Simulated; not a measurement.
The numbers below are computed, except where a source is named.
Po, 84 electrons, occupied as [Xe] 4f12 5d10 6s2 6p6 (not the ground configuration). Level of theory: Dirac Kohn-Sham, BLYP, spin-unpolarised, spherical densities, point nucleus; open shells fill j = l - 1/2 first (a radial shooting solver on a logarithmic mesh with Libxc functionals).

Normalised radial functions P(r) = r R(r) (large component), r in bohr:

```
   r/bohr * 5d5/2 (the largest magnitude, 1.08, reaches the edge; | marks zero)
0.0006946                             *
0.0009413                             *
 0.001276                             *
 0.001729                             *
 0.002343                             *
 0.003176                             *
 0.004304                             *
 0.005833                             *
 0.007969                             *
   0.0108                             *
  0.01464                             *
  0.01984                             |*
  0.02688                             | *
  0.03644                             |  *
  0.04938                             |    *
  0.06692                             |       *
   0.0907                             |         *
   0.1229                             |        *
   0.1666                             | *
   0.2258                     *       |
    0.306              *              |
   0.4147                    *        |
    0.562                             |      *
   0.7617                             |                      *
    1.041                             |                          *
     1.41                             |                  *
    1.911                             |        *
     2.59                             |  *
    3.511                             |*
    4.758                             *
    6.448                             *
    8.739                             *
```

5d5/2: eigenvalue -44.133 eV, 2 radial nodes at r = 0.179, 0.498 bohr, <r> = 1.11 bohr, 90 % of the charge inside 1.64 bohr.

Time and hardware: the calculation behind this needed 0.15 s (wall time) on one thread (processor not recorded).
